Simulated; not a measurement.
**Ligand exchange: InH3 + C2H4FI → InH2I + C2H5F**

Gas-phase species: InH3 `[InH3]`, singlet; C2H4FI `CC(F)I`, singlet; InH2I `[InH2][I]`, singlet; C2H5F `CCF`, singlet. The partners trade H for I: In–H and C–I bonds give way to In–I and C–H.

Shapes, held fixed at every level: PBE0-D4/def2-TZVP. Programs: an electronic-structure code. The zero-point and thermal change to 298 K, harmonic and unscaled (PBE0-D4/def2-TZVP), is +14.7 kJ/mol.

```
                level                   kind  ΔH(298 K) (kJ/mol)  less CCSD(T)/def2-TZVPP
          HF/def2-SVP           Hartree–Fock              -227.8                    -42.8
 r2SCAN-D4/def2-TZVPP               meta-GGA              -186.2                     -1.2
  BHLYP-D4/def2-TZVPP          global hybrid              -201.0                    -16.0
   PBE0-D4/def2-TZVPP          global hybrid              -188.6                     -3.6
r2SCAN0-D4/def2-TZVPP          global hybrid              -194.9                     -9.9
       MP2/def2-TZVPP    perturbation theory              -190.6                     -5.6
      CCSD/def2-TZVPP  coupled cluster or CI              -190.5                     -5.5
   CCSD(T)/def2-TZVPP  coupled cluster or CI              -185.0                      0.0
```

The highest level, CCSD(T)/def2-TZVPP, gives ΔH(298 K) = -185.0 kJ/mol; the levels span -227.8 to -185.0. The column of differences is taken from that level and isn't an error. No measured value is set beside it here. For atoms past krypton def2 sets carry core potentials with scalar relativity. Outer-core shells of I, In are correlated, in sets that cover them unevenly.

Run times: 28 timed runs behind this (inputs of 4 to 8 atoms) took 0.6 s to 3.1 min of wall time each (median 2.9 s), on 2 threads (processor not recorded). Among them: CCSD(T)/def2-SVP single point (4 runs), 0.6 to 7.5 s each; BHLYP-D4/def2-TZVPP single point (4 runs), 1.2 to 4.9 s each; r2SCAN-D4/def2-TZVPP single point (4 runs), 2.5 to 6.5 s each; PBE0-D4/def2-TZVP vibrational analysis (4 runs), 18 s to 2.4 min each. Each time covers all that its run computed. The program was a development build.
